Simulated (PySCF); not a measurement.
Here is a job for PySCF.
```python
from pyscf import gto, scf, dft

mol = gto.M(
    atom='''
B     0.452468    1.031752    0.709243
H     1.556634    1.120764    1.166773
H     0.547867    1.946340   -0.053854
H    -0.125136    0.998201    1.754775
P    -0.199921   -0.436466   -0.303201
H     0.470160   -0.696380   -1.479839
H    -1.504052   -0.327519   -0.731364
H    -0.208990   -1.653179    0.345310
''',
    basis='pcseg-1',
    charge=1,
    spin=1,
    verbose=4,
)

mf = dft.UKS(mol)
mf.xc = 'b3lyp'
mf.kernel()
```

Task: What <S^2> does B3LYP/pcseg-1 run with PySCF give?

Result: 0.754

Task: Give the Mulliken (on the basis functions themselves) charges in atom order at the level B3LYP/pcseg-1.

Result: B1 -0.28, H2 0.23, H3 0.17, H4 0.17, P5 0.35, H6 0.12, H7 0.13, H8 0.12

Task: Estimate the number of basis functions that B3LYP/pcseg-1 returns for this input.

Result: 62

Task: Predict the HOMO energy from B3LYP/pcseg-1.

Result: -15.18 eV

Task: Give the total energy at the level B3LYP/pcseg-1.

Result: -369.421037 Ha

These values belong to the state on which the SCF converged, which isn't shown to be the lowest.
